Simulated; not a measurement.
The numbers below are computed, except where a source is named.
Ac, configuration [Rn] 6d1 7s2. Level of theory: Dirac Kohn-Sham, PBEsol, spin-unpolarised, spherical densities, point nucleus; open shells are shared between the two j in proportion to 2j + 1; speed of light set to 205.554 atomic units (1.5 times the physical value, a model run) (a radial shooting solver on a logarithmic mesh with Libxc functionals).

Unscreened Slater integrals over Kohn-Sham orbitals (eV). Large and small components are both included. Empty in this configuration: 7p1/2.

integral           value
F0(6d5/2,6d5/2)   7.4063
F2(6d5/2,6d5/2)   3.7990
F4(6d5/2,6d5/2)   2.4865
F0(6d5/2,6d3/2)   7.4931
F2(6d5/2,6d3/2)   3.8459
G2(6d5/2,6d3/2)   3.8443
G4(6d5/2,6d3/2)   2.5178
F0(6d5/2,7s1/2)   5.9692
G2(6d5/2,7s1/2)   2.0612
F0(6d5/2,6p3/2)   8.8874
F2(6d5/2,6p3/2)   4.0426
G1(6d5/2,6p3/2)   4.3590
G3(6d5/2,6p3/2)   2.7104
F0(6d5/2,7p1/2)   4.9284
G3(6d5/2,7p1/2)  0.96683
F0(6d3/2,6d3/2)   7.5832
F2(6d3/2,6d3/2)   3.8973
F0(6d3/2,7s1/2)   6.0079
G2(6d3/2,7s1/2)   1.9936
F0(6d3/2,6p3/2)   9.0438
F2(6d3/2,6p3/2)   4.1784
G1(6d3/2,6p3/2)   4.5933
G3(6d3/2,6p3/2)   2.8538
F0(6d3/2,7p1/2)   4.9488
G1(6d3/2,7p1/2)   1.2962
F0(7s1/2,7s1/2)   5.2936
F0(7s1/2,6p3/2)   6.5370
G1(7s1/2,6p3/2)  0.51669
F0(7s1/2,7p1/2)   4.5759
G1(7s1/2,7p1/2)   2.8629
F0(6p3/2,6p3/2)   12.040
F2(6p3/2,6p3/2)   6.5812
F0(6p3/2,7p1/2)   5.2211
G2(6p3/2,7p1/2)  0.24810
F0(7p1/2,7p1/2)   4.1188

Timing: the run behind this took 0.18 s of wall time on one thread (processor not recorded).
